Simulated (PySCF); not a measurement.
**What settings do to a single point of Ra(OH)2(NH3)**

The sound run of Ra(OH)2(NH3) (singlet) uses PySCF 2.14.0, RKS PBE, Ra CRENBL with ECP78, O def2-SVP, H def2-SVP, N def2-SVP; non-relativistic Hamiltonian with scalar-relativistic core potentials where named; density fitting; no spin-orbit coupling, grid (50, 194), threshold 1e-8 Eh and 55 cycles, at the relaxed geometry:

```xyz
9

Ra    0.0779    0.0767   -0.2538
O     1.9885   -0.4389    1.0765
H     2.5690   -0.4047    1.8539
O    -1.3505    1.4710    1.0451
H    -1.6190    1.9970    1.8154
N    -1.2662   -2.3083    0.9127
H    -0.9919   -2.1059    1.8866
H    -2.2951   -2.3535    0.9305
H    -0.9457   -3.2723    0.7438
```

There Ra1 has a Mulliken charge of 0.76 e and the dipole about the centre of mass is 4.95 D. Each run below changes one thing and starts from free metal ions and neutral atoms unless it says otherwise; with 55 cycles, smearing, a level shift and second-order steps follow where DIIS fails, and their cycles count. Energy shifts count from the sound run.

```
                                                       change    outcome  cycles  energy shift (eV)  largest force component (eV/Å)  charge on Ra1 (e)  dipole about the centre of mass (D)
                       H9 put 1.1 Å from Ra1, limit 72 cycles  converged      13              18.77                           49.11               1.51                                 4.57
start from a density of up to 30 smeared cycles (not counted)  converged       9             0.0000                            0.02               0.76                                 4.95
                                                grid (10, 14)  converged      13              -4.51                            9.70               0.75                                 4.78
                                             threshold 0.0001  converged       8             0.0008                            0.03               0.76                                 4.95
```

(1) How does the run with this change end: all coordinates × 1.12?

Unsound on purpose, so not properties of the compound: H9 put 1.1 Å from Ra1, limit 72 cycles; grid (10, 14).

Forces carry noise of the integration grid, about 0.01 to 0.03 eV/Å.

## Answers

(1) outcome converged, cycles 16, energy shift (eV) 2.08, largest force component (eV/Å) 3.46, charge on Ra1 (e) 0.77, dipole about the centre of mass (D) 6.24.

Timing: 7 timed runs behind this (inputs of 9 atoms) needed 3 to 36 s of wall time each (median 5 s), on 2 threads of Arm Neoverse V1. The hosts were shared with other jobs, which can slow a run.
